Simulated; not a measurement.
Fr2.5+, 84.5 electrons, occupied as [Hg] 6p(up 2.5, down 2) (fractional occupations, a model configuration). All-electron calculation, scalar-relativistic Kohn-Sham, PBE, spin-polarised, spherical densities, point nucleus. Program: a radial shooting solver on a logarithmic mesh with Libxc functionals.

Normalised radial functions P(r) = r R(r), r in bohr:

r         5p down
0.001043   0.0043
0.001632   0.0088
0.002554   0.0181
0.003966   0.0362
0.006208   0.0716
0.009716   0.1347
0.01521    0.2314
0.02361    0.3352
0.03696    0.3493
0.05785    0.1026
0.08982   -0.3613
0.1406    -0.4288
0.22       0.3765
0.3444     0.6272
0.5347    -0.6348
0.837     -1.2840
1.31      -0.5615
2.034     -0.0746
3.184     -0.0020
4.983     0.0000

5p down: eigenvalue -165.46 eV, 3 radial nodes at r = 0.0642, 0.184, 0.442 bohr, <r> = 0.847 bohr, 90 % of the charge inside 1.21 bohr.

Timing: the run behind this took 0.43 s of wall time on one thread (processor not recorded).
